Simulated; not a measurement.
Input (B3LYP-D3(BJ)/def2-TZVP):

Input:
```yaml
crystal:
  periodic: [false, false, false]
  atoms:
    - {symbol: C, position_ang: [-0.00000000, -0.00000000, -0.62581252]}
    - {symbol: N, position_ang: [0.00000000, 0.00000000, 0.53641073]}
basis:
  gaussian:
    orbitals: def2-TZVP
hamiltonian:
  xc: b3lyp
  dispersion: d3bj
magnetization: {spin_polarized: true, initial_magnetization: 1}
phonons: {temperatures: {t_min: 298.15, t_max: 298.15, t_step: 100}}
```

Output:

```
WARN dft: RAYON_NUM_THREADS=1 ignored (pool sized by the plan → 1); use --threads N
Functional definition: B3LYP
integrals: 0.01 GiB planned
335 factors; their error is unknown
mean field: 0.12 GiB planned
mean field evaluation 1: about -2519.7479 eV, gradient 3.3e1 eV
mean field evaluation 2: about -2493.0050 eV, gradient 8.0e1 eV
mean field evaluation 4: about -2523.7973 eV, gradient 2.1e0 eV
mean field evaluation 8: about -2523.8193 eV, gradient 9.8e-2 eV
mean field evaluation 16: about -2523.8289 eV, gradient 5.4e-5 eV
mean field -2523.82890786 eV, -92.7490016513 hartree, gradient 5.4e-5 eV, S^2 0.758225; 1 other end points of the search recorded, 0 dependent functions left out
the calculation of the forces begins
reference -2523.82906526 eV, -92.7490074356 hartree; 7, 6 occupied and 55, 56 virtual orbitals, 335 factors
these checks for a lower state are left out or cut short: stability, starts, cluster_reference, orbital_swaps, neighbouring_geometries, increment
integrals: 0.01 GiB planned
335 factors; their error is unknown
mean field: 0.12 GiB planned
mean field -2523.82890786 eV, -92.7490016513 hartree, gradient 6.2e-7 eV, S^2 0.758226; 0 other end points of the search recorded, 0 dependent functions left out
the calculation of the forces begins
reference -2523.82906526 eV, -92.7490074356 hartree; 7, 6 occupied and 55, 56 virtual orbitals, 335 factors
these checks for a lower state are left out or cut short: stability, starts, cluster_reference, orbital_swaps, neighbouring_geometries, increment
integrals: 0.01 GiB planned
335 factors; their error is unknown
mean field: 0.12 GiB planned
mean field evaluation 32: about -2523.8289 eV, gradient 2.9e-4 eV
mean field -2523.82890786 eV, -92.7490016513 hartree, gradient 6.2e-7 eV, S^2 0.758226; 0 other end points of the search recorded, 0 dependent functions left out
the calculation of the forces begins
reference -2523.82906526 eV, -92.7490074356 hartree; 7, 6 occupied and 55, 56 virtual orbitals, 335 factors
these checks for a lower state are left out or cut short: stability, starts, cluster_reference, orbital_swaps, neighbouring_geometries, increment
integrals: 0.01 GiB planned
335 factors; their error is unknown
mean field: 0.12 GiB planned
mean field -2523.82890786 eV, -92.7490016513 hartree, gradient 6.2e-7 eV, S^2 0.758226; 0 other end points of the search recorded, 0 dependent functions left out
the calculation of the forces begins
reference -2523.82906526 eV, -92.7490074356 hartree; 7, 6 occupied and 55, 56 virtual orbitals, 335 factors
these checks for a lower state are left out or cut short: stability, starts, cluster_reference, orbital_swaps, neighbouring_geometries, increment
integrals: 0.01 GiB planned
335 factors; their error is unknown
mean field: 0.12 GiB planned
mean field -2523.82890786 eV, -92.7490016513 hartree, gradient 6.2e-7 eV, S^2 0.758226; 0 other end points of the search recorded, 0 dependent functions left out
the calculation of the forces begins
reference -2523.82906526 eV, -92.7490074356 hartree; 7, 6 occupied and 55, 56 virtual orbitals, 335 factors
these checks for a lower state are left out or cut short: stability, starts, cluster_reference, orbital_swaps, neighbouring_geometries, increment
integrals: 0.01 GiB planned
335 factors; their error is unknown
mean field: 0.12 GiB planned
mean field -2523.82856012 eV, -92.7489888720 hartree, gradient 2.6e-6 eV, S^2 0.758196; 0 other end points of the search recorded, 0 dependent functions left out
the calculation of the forces begins
reference -2523.82871752 eV, -92.7489946562 hartree; 7, 6 occupied and 55, 56 virtual orbitals, 335 factors
these checks for a lower state are left out or cut short: stability, starts, cluster_reference, orbital_swaps, neighbouring_geometries, increment
integrals: 0.01 GiB planned
335 factors; their error is unknown
mean field: 0.12 GiB planned
mean field evaluation 64: about -2523.8286 eV, gradient 2.0e-6 eV
mean field -2523.82856582 eV, -92.7489890814 hartree, gradient 2.0e-6 eV, S^2 0.758255; 0 other end points of the search recorded, 0 dependent functions left out
the calculation of the forces begins
reference -2523.82872322 eV, -92.7489948658 hartree; 7, 6 occupied and 55, 56 virtual orbitals, 335 factors
these checks for a lower state are left out or cut short: stability, starts, cluster_reference, orbital_swaps, neighbouring_geometries, increment
integrals: 0.01 GiB planned
335 factors; their error is unknown
mean field: 0.12 GiB planned
mean field -2523.82890786 eV, -92.7490016513 hartree, gradient 6.2e-7 eV, S^2 0.758226; 0 other end points of the search recorded, 0 dependent functions left out
the calculation of the forces begins
reference -2523.82906526 eV, -92.7490074356 hartree; 7, 6 occupied and 55, 56 virtual orbitals, 335 factors
these checks for a lower state are left out or cut short: stability, starts, cluster_reference, orbital_swaps, neighbouring_geometries, increment
integrals: 0.01 GiB planned
335 factors; their error is unknown
mean field: 0.12 GiB planned
mean field -2523.82890786 eV, -92.7490016513 hartree, gradient 6.2e-7 eV, S^2 0.758226; 0 other end points of the search recorded, 0 dependent functions left out
the calculation of the forces begins
reference -2523.82906526 eV, -92.7490074356 hartree; 7, 6 occupied and 55, 56 virtual orbitals, 335 factors
these checks for a lower state are left out or cut short: stability, starts, cluster_reference, orbital_swaps, neighbouring_geometries, increment
integrals: 0.01 GiB planned
335 factors; their error is unknown
mean field: 0.12 GiB planned
mean field -2523.82890786 eV, -92.7490016513 hartree, gradient 6.2e-7 eV, S^2 0.758226; 0 other end points of the search recorded, 0 dependent functions left out
the calculation of the forces begins
reference -2523.82906526 eV, -92.7490074356 hartree; 7, 6 occupied and 55, 56 virtual orbitals, 335 factors
these checks for a lower state are left out or cut short: stability, starts, cluster_reference, orbital_swaps, neighbouring_geometries, increment
integrals: 0.01 GiB planned
335 factors; their error is unknown
mean field: 0.12 GiB planned
mean field -2523.82890786 eV, -92.7490016513 hartree, gradient 6.2e-7 eV, S^2 0.758226; 0 other end points of the search recorded, 0 dependent functions left out
the calculation of the forces begins
reference -2523.82906526 eV, -92.7490074356 hartree; 7, 6 occupied and 55, 56 virtual orbitals, 335 factors
these checks for a lower state are left out or cut short: stability, starts, cluster_reference, orbital_swaps, neighbouring_geometries, increment
integrals: 0.01 GiB planned
335 factors; their error is unknown
mean field: 0.12 GiB planned
mean field evaluation 96: about -2523.8285 eV, gradient 8.2e-2 eV
mean field -2523.82856582 eV, -92.7489890814 hartree, gradient 2.0e-6 eV, S^2 0.758255; 0 other end points of the search recorded, 0 dependent functions left out
the calculation of the forces begins
reference -2523.82872322 eV, -92.7489948658 hartree; 7, 6 occupied and 55, 56 virtual orbitals, 335 factors
these checks for a lower state are left out or cut short: stability, starts, cluster_reference, orbital_swaps, neighbouring_geometries, increment
integrals: 0.01 GiB planned
335 factors; their error is unknown
mean field: 0.12 GiB planned
mean field -2523.82856012 eV, -92.7489888720 hartree, gradient 2.6e-6 eV, S^2 0.758196; 0 other end points of the search recorded, 0 dependent functions left out
the calculation of the forces begins
reference -2523.82871752 eV, -92.7489946562 hartree; 7, 6 occupied and 55, 56 virtual orbitals, 335 factors
Total energy: -2523.85528306 eV, -92.7499709220 hartree
Atom 0 at    -0.000000    -0.000000    -0.625813 Å, force     0.000000    -0.000000    -0.000253 eV/Å
Atom 1 at     0.000000     0.000000     0.536411 Å, force    -0.000000     0.000000     0.000253 eV/Å
Dipole moment:    -0.000000     0.000000    -0.284938 e Å
Vibrations: 2154.40 cm⁻¹, zero-point energy 0.133556 eV
```
